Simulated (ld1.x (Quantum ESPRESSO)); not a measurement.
LDA (PZ) TM dataset for palladium, fully relativistic all-electron reference.

* Element: Pd (Z = 46)
* Generator: ld1.x (Quantum ESPRESSO) 7.5
* Type: norm-conserving Troullier–Martins (Kleinman–Bylander form)
* Functional: LDA (PZ)
* Relativity: fully relativistic
* Frozen core: [Ar] 3d10
* Valence charge: 18
* Reference configuration: 4s2 4p6 4d9.5 5s0 5p0 (charge +0.5)
* Partial waves: 4s (bound): rc 1.60 bohr; 4p (bound): rc 1.45 bohr; 4d (bound): rc 1.20 bohr
* Local potential: the d channel
* Core correction: Bessel-smoothed model core inside 1.10 bohr

Open shells are filled in proportion to 2j + 1 (rel_dist='average').

All-electron outer shells of the reference configuration (LDA (PZ), scalar-relativistic, ld1.x):

```tsv
shell	level (eV)	outermost node (bohr)	outermost maximum (bohr)
3d	-331.29	–	0.28
4s	-90.75	0.45	0.85
4p	-56.65	0.46	0.91
4d	-9.28	0.45	1.10
5s	-7.28	1.15	2.51
5p	-3.07	1.30	3.39
```

Q: Does the potential have ghost states?

A: No extra level below or beside the all-electron valence levels (s, p1/2, p3/2, d3/2, d5/2, f tested).

Q: Tests: 4s2 4p6 4d10 5s0 5p0; 4s2 4p6 4d9 5s0 5p0; 4s2 4p6 4d8 5s0 5p0; 4s2 4p6 4d7 5s0 5p0; 4s2 4p6 4d9 5s1 5p0; 4s2 4p5 4d10 5s0 5p0; 4s2 4p6 4d8 5s1 5p0. Which has the largest error in its energy relative to the reference configuration, and how large is it?

A: 4s2 4p6 4d8 5s1 5p0, with +1227 meV (all-electron minus pseudo) on +10.43 eV.

Cost: the run behind this took 1.8 s of wall time on one thread (processor not recorded).
